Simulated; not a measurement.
Reaction (redistribution): `C[O][Ge]([F])([F])[F]` + `CB(O)S` → `[OH][Ge]([F])([F])[F]` + `COB(C)S`

Computed with an electronic-structure code on PBE0-D4/def2-TZVP structures; ΔE is electronic, products minus reactants. CBS: MP2 limit from def2 TZ/QZ plus the TZ coupled-cluster correction, frozen cores. DFT in def2-TZVPP. B3LYP here is the variant with VWN-RPA as its local correlation; programs differ in this. For Ge outer-core shells are correlated without core-valence functions, which leaves a few kJ/mol of doubt a bond. Scalar relativity is left out up to krypton. Each species was taken in one conformer, which may not be the lowest.

```json
{"level": "ωB97M-V", "ΔE (kcal/mol)": "-1.7"}
{"level": "B3LYP", "ΔE (kcal/mol)": "-1.0"}
{"level": "r2SCANh", "ΔE (kcal/mol)": "-1.6"}
{"level": "SCS-MP2/def2-QZVPP", "ΔE (kcal/mol)": "-1.7"}
```

**Question.** What does CCSD(T)/CBS give? (Best estimate.)

**Answer.** The program gave: -1.8 kcal/mol. The listed levels differ from it by 0.1, 0.8, 0.2, 0.1 kcal/mol.

Largest T1 diagnostic among the species: 0.012.

Leaving LDA and LC-ωPBE aside and taking each functional with its dispersion term where it has one, the values, not all of them listed here, spread over 0.5 kcal/mol, from PBE-QIDH to BHLYP-D4. LDA lies −1.4 kcal/mol from PBE without D4. In def2-TZVPP, CCSD(T) changes the Hartree–Fock value by −1.3 kcal/mol (the triples alone add −0.2 kcal/mol) and MP2 changes it by −1.7 kcal/mol.

CCSD(T)/CBS has its own doubt, a few kJ/mol and more with outer-core shells, so smaller differences from it don't rank the levels.

Wall-clock times of runs on species here (6 to 12 atoms): LC-wPBE/def2-TZVPP single point (3 runs), 1.5 to 9.5 s each; PBE0-D4/def2-TZVP vibrational analysis (3 runs), 59 s to 1.9 min each. They ran on 2 to 4 threads of AMD EPYC 9B14 or Arm Neoverse V1 (where recorded). Some hosts were shared, and the program was a development build.
